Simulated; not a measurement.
Se2+, 32 electrons, occupied as [Ar] 3d10 4s2 4p2 (the NIST ground configuration). Calculated with a radial shooting solver on a logarithmic mesh with Libxc functionals: scalar-relativistic Kohn-Sham, PBE, spin-unpolarised, spherical densities, point nucleus.

Local quantities along the radius. ELF = 1/(1 + alpha^2) is the electron localisation function; alpha = (tau - tau_W)/tau_unif compares the Pauli kinetic energy density with that of the uniform gas. tau is taken from the large components.

r (bohr)    ELF    alpha
0.002871  1.000  0.01982
0.003769  1.000  0.02111
0.004907  0.999  0.02316
0.00639   0.999  0.02639
0.008388  0.999  0.03171
0.01092   0.998  0.04023
0.01422   0.997  0.05501
0.01867   0.993  0.08379
0.02431   0.980   0.1417
0.03165   0.931   0.2726
0.04154   0.740   0.5933
0.0541    0.415    1.186
0.07044   0.295    1.548
0.09246   0.468    1.066
0.1204    0.723   0.6195
0.1568    0.789   0.5167
0.2058    0.585   0.8417
0.2679    0.257    1.702
0.3489    0.387    1.260
0.4579    0.716   0.6293
0.5963    0.771   0.5455
0.7765    0.608   0.8022
1.019     0.264    1.671
1.327     0.240    1.778
1.728     0.597   0.8213
2.268     0.702   0.6510
2.953     0.423    1.167
3.846     0.078    3.440
5.048     0.003    16.99
6.573     0.000    145.9

On this mesh the ELF has minima near r = 0.070, 0.27, 1.2 bohr, which separate the shells, and maxima near 0.16 (0.79), 0.60 (0.77), 2.0 (0.71).

Run time: the run behind this needed 0.12 s (wall time) on one thread (processor not recorded).
